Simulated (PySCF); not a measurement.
## Computed structure and properties of Ce(CN)3

System: Ce(CN)3 (singlet in the valence; each metal's 4f electrons, 1 of them, lie in its core potential, out of spins and levels); start: template (D3h). Method: PySCF 2.14.0, RKS PBE0, Ce lcecp-1-SVP with ECP47, C def2-SVP, N def2-SVP; non-relativistic Hamiltonian with scalar-relativistic core potentials where named; density fitting; no spin-orbit coupling.

Input of the relaxation:

```python
mol = gto.M(atom='''
Ce    -0.00000     0.00000     0.00000
C      2.53412     0.00001    -0.00000
N      3.70415     0.00002    -0.00000
C     -1.26707     2.19461    -0.00000
N     -1.85209     3.20788    -0.00000
C     -1.26705    -2.19462     0.00000
N     -1.85206    -3.20790     0.00000''',
    basis={'Ce': 'lcecp-1-SVP', 'C': 'def2-SVP', 'N': 'def2-SVP'},
    ecp={'Ce': 'lcecp-1-SVP'},
    charge=0, spin=0)
mf = dft.RKS(mol, xc='PBE0')
mf.grids.atom_grid = (50, 194)  # f atoms: unpruned, at least (60, 302)
mf = mf.density_fit()  # fitting sets: Ce AutoAux, C def2-universal-JKFIT, N def2-universal-JKFIT
mf.conv_tol = 1e-08; mf.max_cycle = 55
mf.kernel(dm0)  # dm0: converged density of the start geometry
# quasi-Newton relaxation in Cartesian coordinates to a largest gradient under 0.00045 Eh/bohr, steps kept in the point group
```

Run from Python with OMP_NUM_THREADS=2; the lines above give its settings. Where DIIS fails, smearing, a level shift and second-order steps follow.
It took 27 s on 2 threads of Intel(R) Xeon(R) Platinum 8488C (Sapphire Rapids) (shared host), from the converged density of the start.

Course of the relaxation:

| step | energy above end (eV) | largest force component within the symmetry (eV/Å) |
| --- | --- | --- |
| 0 | 0.0794 | 0.374 |
| 1 | 0.0266 | 0.548 |
| 2 | 0.0065 | 0.708 |
| 3 | 0.0002 | 0.135 |
| 4 | 0.0000 | 0.013 |
| 5 | 0.0000 | 0.001 |

Relaxed geometry (D3h):

```xyz
7

Ce    0.0000    0.0000    0.0000
C     2.4613    0.0000    0.0000
N     3.6283    0.0000    0.0000
C    -1.2306    2.1315    0.0000
N    -1.8142    3.1422    0.0000
C    -1.2306   -2.1315    0.0000
N    -1.8141   -3.1422    0.0000
```

```
    contact      Å
Ce1–C2 (CN)  2.461
Ce1–C4 (CN)  2.461
Ce1–C6 (CN)  2.461
```

On the finer grid (75, 302):

| Quantity | Value |
| --- | --- |
| HOMO | -9.60 eV |
| LUMO | -3.66 eV |
| Dipole about the centre of mass | 0.00 D |
| Set of Mulliken populations of Ce1 outside the core potential | s 2.18, p 6.19, d 1.10, f 0.04 |
| D3(BJ) dispersion energy (not in the energies) | -0.158 eV |

```tsv
atom	Mulliken (e)	Löwdin (e)	spin (e)
Ce1	1.49	0.99	0.00
C2	-0.39	-0.30	0.00
N3	-0.10	-0.03	0.00
C4	-0.39	-0.30	0.00
N5	-0.10	-0.03	0.00
C6	-0.39	-0.30	0.00
N7	-0.10	-0.03	0.00
```

The 4f levels lie in the core potential and are missing. Their spin isn't counted.

On the grid (50, 194), as all that follows. Harmonic modes: 1 unstable but soft, so probably a saddle point, though modes this soft are near the noise (counted below −25 cm⁻¹); lowest -32 cm⁻¹ (negative: unstable), highest 2278 cm⁻¹, zero-point energy 0.549 eV.

Taking off one CN (charge -1, singlet; the rest: singlet) in vacuum, both parts rigid, costs 8.46 eV; the small basis without counterpoise inflates it. Most of it is the attraction of opposite charges; other ways to part are cheaper, and one spin state was tried for the rest.

Rigid scan of CN along the line from its metal:

| distance to C2 (Å) | energy (eV) |
| --- | --- |
| 2.16 | 0.620 |
| 2.26 | 0.244 |
| 2.36 | 0.054 |
| 2.46 | 0.000 |
| 2.56 | 0.043 |
| 2.66 | 0.156 |
| 2.86 | 0.509 |
| 3.16 | 1.175 |
| 3.56 | 2.061 |
| 4.06 | 2.988 |

One start shape was tried, so this needn't be the lowest isomer.

An lcecp potential fixes the number of 4f electrons, so in runs with it no electron can move into or out of that shell.
